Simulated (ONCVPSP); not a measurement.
## How hard is this At ONCV potential?

```json
{
  "Element": "At",
  "Generator": "ONCVPSP 4.0.1",
  "Type": "optimised norm-conserving Vanderbilt (ONCV)",
  "Functional": "LDA (Perdew-Wang 92)",
  "Relativity": "scalar-relativistic",
  "Frozen core": "[Kr] 4d10 4f14",
  "Valence charge": "25",
  "Reference configuration": "5s2 5p6 5d10 6s2 6p5",
  "Partial waves": "5s+6s: rc 1.50 bohr, ncon 5, nbas 9, qcut 7.4 1/bohr, 2 projectors; 5p+6p: rc 1.15 bohr, ncon 4, nbas 8, qcut 11.7 1/bohr, 2 projectors; 5d: rc 1.05 bohr, ncon 4, nbas 9, qcut 9.2 1/bohr, 1 projector",
  "Local potential": "polynomial inside 0.70 bohr (lpopt 5, dvloc0 6 Ha)",
  "Core correction": "Teter function fitted to the true core (icmod 2), fcfact 0.25"
}
```

Problem. For each optimised wave give the share of its norm inside rc, the residual kinetic energy above qcut (Ha) and the cutoffs (Ha) for errors of 10, 1, 0.1 and 0.01 mHa per electron.

Solution.

| wave | norm inside rc | residual KE | 10 mHa | 1 mHa | 0.1 mHa | 0.01 mHa |
| --- | --- | --- | --- | --- | --- | --- |
| 5s | 0.991 | 3.4e-04 | 17.1 | 24.1 | 75.4 | 103.7 |
| 6s | 0.239 | 9.1e-04 | 18.9 | 27.1 | 97.7 | 127.3 |
| 5p | 0.820 | 8.1e-06 | 42.9 | 53.3 | 60.7 | 68.9 |
| 6p | 0.043 | 3.3e-06 | 33.4 | 47.8 | 57.6 | 65.0 |
| 5d | 0.474 | 4.2e-04 | 23.4 | 29.4 | 122.1 | 268.5 |

The occupied waves need 53 Ha and 122 Ha for 1 and 0.1 mHa. Note: ghosts flagged at negative energy: s at -209.4 eV; GHOST(+) flagged for p at 253.6 eV. A true bound ghost makes a file unfit for plane-wave use.

Run time: the ONCVPSP run behind this needed 3.2 s on one thread (processor not recorded).
